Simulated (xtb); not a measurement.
The xtb input:
```
$ xtb mol.xyz --gfn 2 --chrg 1 --opt vtight --json

# file mol.xyz
3

Si     1.48236500    -0.30259662     0.00318383
S     -0.28266488     0.71388653     0.02494782
H     -1.17583846    -0.39735705    -0.03788055
```

Problem. Give the HOMO-LUMO gap at the level GFN2-xTB run with xtb 6.7.1.

Solution. 2.45 eV

Problem. What total energy at the end of the optimisation does GFN2-xTB give?

Solution. -5.0059 Eh
